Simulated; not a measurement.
MnN tetraethynylporphyrin (C₂₈H₁₂MnN₅). Charge 0, multiplicity 1. Geometry r2SCAN-D4/def2-SVP, basis def2-SVP.

```csv
run,HOMO (eV),LUMO (eV)
A,-5.10,-3.47
B,-4.49,-3.42
C,-6.53,-2.18
D,-5.81,-2.98
E,-4.40,-3.17
```

Single mean-field runs in def2-SVP are fitted with def2-universal-jkfit.

Problem. The runs used BLYP, CAM-B3LYP, PBE, PBE0, r2SCAN. Estimate which is which.

Solution. A r2SCAN (0 % exact exchange); B PBE (0 % exact exchange); C CAM-B3LYP (range-separated); D PBE0 (25 % exact exchange); E BLYP (0 % exact exchange). Exact exchange lowers occupied and raises empty levels; among semilocal functionals meta-GGAs tend to open the gap a little, and such runs are hard to tell apart. The gap grows from 1.06 eV (PBE) to 4.35 eV (CAM-B3LYP). The restricted singlet is unstable towards broken spin symmetry in Hartree–Fock (as tested in another run); at r2SCAN-D4/def2-SVP, PBE-D4/def2-SVP, CAM-B3LYP-D4/def2-SVP, PBE0-D4/def2-SVP and others this wasn't settled.

Timing: 5 timed runs behind this (inputs of 46 atoms) took 6 to 11 s of wall time each (median 7 s), on one NVIDIA H100 GPU, with 2 threads of AMD EPYC 7R13. The hosts and some GPUs were shared, and the program was a development build.
